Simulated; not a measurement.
Question: Charge is removed step by step from the 3d5/2 level of neutral copernicium, starting from [Ar] 3d(3/2: 4, 5/2: 6) 4s2 4p6 4d10 4f14 5s2 5p6 5d10 5f14 6s2 6p6 6d10 7s2. Code: a radial shooting solver on a logarithmic mesh with Libxc functionals. Model: Dirac Kohn-Sham, PBE, spin-unpolarised, spherical densities, finite nucleus; Fermi nuclear charge, rms radius 6.07 fm (estimated from 0.836 A^(1/3) + 0.57 fm). At the starting occupation the eigenvalue is -6090.3 eV. Estimate the energy to remove one whole electron from this level, the eigenvalue at the end, and how far E(n) bends from a straight line.

Answer: Delta-SCF 6152.4 eV; final eigenvalue -6215.0 eV; the deviation from the straight line is -15.591 eV at 0.5 electron removed, the largest on the grid computed. Slater's transition state (half an electron removed) gives 6152.3 eV. Integrating minus the eigenvalue over the occupation (Janak's theorem) gives 6152.4 eV. The mean slope of the eigenvalue, de/dn, is 125 eV per electron.

Time and hardware: 9 timed runs behind this took 0.16 to 0.22 s of wall time each (median 0.17 s), on one thread (processor not recorded).
